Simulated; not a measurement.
H0.5+, 0.5 electrons, occupied as 1s(up 0.5, down 0) (fractional occupations, a model configuration). All-electron calculation, non-relativistic Kohn-Sham, r2SCAN, spin-polarised, spherical densities, point nucleus; meta-GGA in the generalised Kohn-Sham scheme. Program: a radial shooting solver on a logarithmic mesh with Libxc functionals.

Radial electron density D(r) = 4 pi r^2 rho(r):

r (bohr)  D(r) (e/bohr)
0.05398        0.006410
0.05801        0.007343
0.06284        0.008533
0.06753        0.009762
0.07258         0.01116
0.07799         0.01275
0.08449         0.01476
0.0908          0.01683
0.09758         0.01918
0.1049          0.02182
0.1136          0.02515
0.1221          0.02855
0.1312          0.03237
0.141           0.03664
0.1527          0.04198
0.1641          0.04736
0.1764          0.05334
0.1895          0.05996
0.2053          0.06811
0.2207          0.07621
0.2371          0.08507
0.2548          0.09471
0.2739           0.1052
0.2967           0.1177
0.3188           0.1298
0.3426           0.1426
0.3682           0.1561
0.3989           0.1718
0.4286           0.1863
0.4606           0.2012
0.495            0.2160
0.5363           0.2323
0.5763           0.2464
0.6193           0.2596
0.6656           0.2716
0.721            0.2830
0.7748           0.2911
0.8327           0.2968
0.8948           0.2996
0.9694           0.2992
1.042            0.2952
1.119            0.2878
1.203            0.2768
1.293            0.2626
1.401            0.2432
1.505            0.2231
1.617            0.2011
1.738            0.1778
1.883            0.1513
2.024            0.1278
2.175            0.1055
2.337           0.08480
2.532           0.06443
2.721           0.04876
2.924           0.03575
3.142           0.02533
3.404           0.01654
3.658           0.01082
3.931          0.006790
4.224          0.004074
4.576          0.002184
4.918          0.001181
5.285         0.0006053

D(r) has 1 maximum, at r = 0.924 bohr.

The run behind this took 0.02 s of wall time on one thread (processor not recorded).
